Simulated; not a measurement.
Input (B3LYP-D3(BJ)/def2-TZVP):

Input:
```yaml
crystal:
  periodic: [false, false, false]
  atoms:
    - {symbol: Y, position_ang: [0.47372103, -0.51188656, 0.59236111]}
    - {symbol: O, position_ang: [0.82078945, 0.34156905, -1.04350525]}
    - {symbol: O, position_ang: [-1.28622547, 0.12108986, 0.42670109]}
basis:
  gaussian:
    orbitals: def2-TZVP
hamiltonian:
  xc: b3lyp
  dispersion: d3bj
magnetization: {spin_polarized: true, initial_magnetization: 1}
relax: {f_tol: 0.002, max_steps: 150}
```

Output:

```
Functional definition: B3LYP
integrals: 0.03 GiB planned
669 factors; their error is unknown
mean field: 0.35 GiB planned
mean field evaluation 1: about -5123.5777 eV, gradient 6.2e1 eV
mean field evaluation 2: about -4786.9807 eV, gradient 2.2e2 eV
mean field evaluation 4: about -5137.9380 eV, gradient 7.6e0 eV
mean field evaluation 8: about -5138.2243 eV, gradient 1.4e-1 eV
mean field evaluation 16: about -5138.2464 eV, gradient 1.0e-3 eV
mean field evaluation 32: about -5138.2464 eV, gradient 6.7e-6 eV
mean field -5138.24636772 eV, -188.8270711852 hartree, gradient 6.7e-6 eV, S^2 0.778684; 3 other end points of the search recorded, 0 dependent functions left out
the calculation of the forces begins
reference -5138.24661523 eV, -188.8270802811 hartree; 14, 13 occupied and 88, 89 virtual orbitals, 669 factors
relax step   1: F+E_penalty+E_count = -5138.34356056 eV  Δ(F+E_penalty+E_count) = +0.000e0 eV  max|allowed force component| = 1.196e0 eV/Å  Δτ_max = 0.0000 Å  (72 SCF iters, accepted)
these checks for a lower state are left out or cut short: starts, cluster_reference, orbital_swaps, neighbouring_geometries, increment
integrals: 0.03 GiB planned
669 factors; their error is unknown
mean field: 0.34 GiB planned
mean field -5138.36261275 eV, -188.8313431114 hartree, gradient 1.1e-5 eV, S^2 0.782547; 0 other end points of the search recorded, 0 dependent functions left out
the calculation of the forces begins
reference -5138.36286374 eV, -188.8313523352 hartree; 14, 13 occupied and 88, 89 virtual orbitals, 669 factors
relax step   2: F+E_penalty+E_count = -5138.45866254 eV  Δ(F+E_penalty+E_count) = -1.151e-1 eV  max|allowed force component| = 2.521e-1 eV/Å  Δτ_max = 0.1108 Å  (50 SCF iters, accepted)
these checks for a lower state are left out or cut short: starts, cluster_reference, orbital_swaps, neighbouring_geometries, increment
integrals: 0.03 GiB planned
669 factors; their error is unknown
mean field: 0.34 GiB planned
mean field -5138.43857476 eV, -188.8341346636 hartree, gradient 2.2e-5 eV, S^2 0.782604; 0 other end points of the search recorded, 0 dependent functions left out
the calculation of the forces begins
reference -5138.43883022 eV, -188.8341440518 hartree; 14, 13 occupied and 88, 89 virtual orbitals, 669 factors
relax step   3: F+E_penalty+E_count = -5138.53220895 eV  Δ(F+E_penalty+E_count) = -7.355e-2 eV  max|allowed force component| = 6.230e-1 eV/Å  Δτ_max = 0.1952 Å  (60 SCF iters, accepted)
these checks for a lower state are left out or cut short: starts, cluster_reference, orbital_swaps, neighbouring_geometries, increment
integrals: 0.03 GiB planned
669 factors; their error is unknown
mean field: 0.34 GiB planned
mean field -5138.47802270 eV, -188.8355843488 hartree, gradient 2.5e-5 eV, S^2 0.777787; 0 other end points of the search recorded, 0 dependent functions left out
the calculation of the forces begins
reference -5138.47828026 eV, -188.8355938140 hartree; 14, 13 occupied and 88, 89 virtual orbitals, 669 factors
relax step   4: F+E_penalty+E_count = -5138.57036682 eV  Δ(F+E_penalty+E_count) = -3.816e-2 eV  max|allowed force component| = 5.722e-1 eV/Å  Δτ_max = 0.1123 Å  (54 SCF iters, accepted)
these checks for a lower state are left out or cut short: starts, cluster_reference, orbital_swaps, neighbouring_geometries, increment
integrals: 0.03 GiB planned
669 factors; their error is unknown
mean field: 0.34 GiB planned
mean field evaluation 64: about -5138.4687 eV, gradient 2.0e-1 eV
mean field -5138.49321589 eV, -188.8361426883 hartree, gradient 2.3e-5 eV, S^2 0.773809; 0 other end points of the search recorded, 0 dependent functions left out
the calculation of the forces begins
reference -5138.49347365 eV, -188.8361521608 hartree; 14, 13 occupied and 88, 89 virtual orbitals, 669 factors
relax step   5: F+E_penalty+E_count = -5138.58560763 eV  Δ(F+E_penalty+E_count) = -1.524e-2 eV  max|allowed force component| = 2.732e-1 eV/Å  Δτ_max = 0.0492 Å  (52 SCF iters, accepted)
these checks for a lower state are left out or cut short: starts, cluster_reference, orbital_swaps, neighbouring_geometries, increment
integrals: 0.03 GiB planned
669 factors; their error is unknown
mean field: 0.34 GiB planned
mean field -5138.49662146 eV, -188.8362678407 hartree, gradient 2.4e-5 eV, S^2 0.774236; 0 other end points of the search recorded, 0 dependent functions left out
the calculation of the forces begins
reference -5138.49687941 eV, -188.8362773199 hartree; 14, 13 occupied and 88, 89 virtual orbitals, 669 factors
relax step   6: F+E_penalty+E_count = -5138.58881015 eV  Δ(F+E_penalty+E_count) = -3.203e-3 eV  max|allowed force component| = 1.034e-2 eV/Å  Δτ_max = 0.0149 Å  (48 SCF iters, accepted)
these checks for a lower state are left out or cut short: starts, cluster_reference, orbital_swaps, neighbouring_geometries, increment
integrals: 0.03 GiB planned
669 factors; their error is unknown
mean field: 0.34 GiB planned
mean field -5138.49672137 eV, -188.8362715122 hartree, gradient 1.4e-5 eV, S^2 0.774117; 0 other end points of the search recorded, 0 dependent functions left out
the calculation of the forces begins
reference -5138.49697937 eV, -188.8362809933 hartree; 14, 13 occupied and 88, 89 virtual orbitals, 669 factors
relax step   7: F+E_penalty+E_count = -5138.58886013 eV  Δ(F+E_penalty+E_count) = -4.998e-5 eV  max|allowed force component| = 2.091e-3 eV/Å  Δτ_max = 0.0045 Å  (47 SCF iters, accepted)
these checks for a lower state are left out or cut short: starts, cluster_reference, orbital_swaps, neighbouring_geometries, increment
integrals: 0.03 GiB planned
669 factors; their error is unknown
mean field: 0.34 GiB planned
mean field -5138.49672642 eV, -188.8362716977 hartree, gradient 2.5e-5 eV, S^2 0.774093; 0 other end points of the search recorded, 0 dependent functions left out
the calculation of the forces begins
reference -5138.49698442 eV, -188.8362811790 hartree; 14, 13 occupied and 88, 89 virtual orbitals, 669 factors
relax step   8: F+E_penalty+E_count = -5138.58886087 eV  Δ(F+E_penalty+E_count) = -7.349e-7 eV  max|allowed force component| = 2.489e-4 eV/Å  Δτ_max = 0.0006 Å  (39 SCF iters, accepted)
integrals: 0.03 GiB planned
669 factors; their error is unknown
mean field: 0.34 GiB planned
mean field evaluation 96: about -5138.4967 eV, gradient 2.5e-5 eV
mean field evaluation 128: about -5137.5391 eV, gradient 6.3e0 eV
mean field -5138.49672642 eV, -188.8362716977 hartree, gradient 2.5e-5 eV, S^2 0.774093; 6 other end points of the search recorded, 0 dependent functions left out
the calculation of the forces begins
reference -5138.49698442 eV, -188.8362811790 hartree; 14, 13 occupied and 88, 89 virtual orbitals, 669 factors
Total energy: -5138.58911887 eV, -188.8396670576 hartree
Atom 0 at     0.304266    -0.333620     0.376310 Å, force    -0.000171    -0.000082     0.000229 eV/Å
Atom 1 at     1.242423     0.287689    -1.170560 Å, force     0.000175     0.000093    -0.000249 eV/Å
Atom 2 at    -1.538404    -0.003297     0.769807 Å, force    -0.000004    -0.000011     0.000020 eV/Å
Dipole moment:     0.693617    -0.729904     0.884717 e Å
```

The spin state was set by rule; other spins were not relaxed.
